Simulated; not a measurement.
Results of a calculation; reference values are marked as such.
Problem. All-electron atom: Cm XXXV in [Kr] 4d10 4f14 5s1 6s1 (not the ground configuration). Code: a radial shooting solver on a logarithmic mesh with Libxc functionals. Model: scalar-relativistic Kohn-Sham, r2SCAN, spin-polarised, spherical densities, finite nucleus; open shells are filled with parallel spins first (spin-orbit coupling, left out, can overturn this in heavy ions); meta-GGA in the generalised Kohn-Sham scheme; Fermi nuclear charge, rms radius 5.8153 fm. Some entries of the table are withheld. Estimate them.

orbital  occ.  eigenvalue (Ry)  <r^2> (bohr^2)  <r> (bohr)
1s up       1        -9550.581       0.0002317     0.01280
1s down     1        -9550.525       0.0002317     0.01280
2s up       1        -1882.688        0.003437     0.05368
2s down     1        -1882.657        0.003437     0.05368
2p up       3        -1554.923        0.003146     0.05062
2p down     3        -1554.892        0.003146     0.05062
3s up       1        -540.3091         0.02195      0.1384
3s down     1        -540.2731         0.02194      0.1384
3p up       3        -449.8225         0.02392      0.1435
3p down     3        -449.7856         0.02391      0.1435
3d up       5        -376.3592         0.01998      0.1308
3d down     5        -376.3193         0.01998      0.1308
4s up       1        -196.3082         0.09882      0.2961
4s down     1        -196.2193         0.09876      0.2961
4p up       3        -166.3320          0.1152      0.3189
4p down     3        -166.2381          0.1151      0.3187
4d up       5        -137.9281          0.1228      0.3273
4d down     5        -137.8184          0.1225      0.3270
4f up       7        -108.8371          0.1138      0.3143
4f down     7        -108.7277          0.1134      0.3138
5s up       1        -94.97730          0.3517      0.5618
5s down     0        -94.49910          0.3504      0.5608
5p up       0        -83.72679          0.4153      0.6096
5p down     0        -83.23127          0.4133      0.6083
5d up       0              (1)          0.4773      0.6514
5d down     0              (2)          0.4745      0.6497
6s up       1        -57.13444          0.9407      0.9201
6s down     0        -56.40393          0.9422      0.9208

Solution. 
(1) 5d up eigenvalue (Ry): -72.25858
(2) 5d down eigenvalue (Ry): -71.76854

Run time: the calculation behind this took 0.31 s of wall time on one thread (processor not recorded).
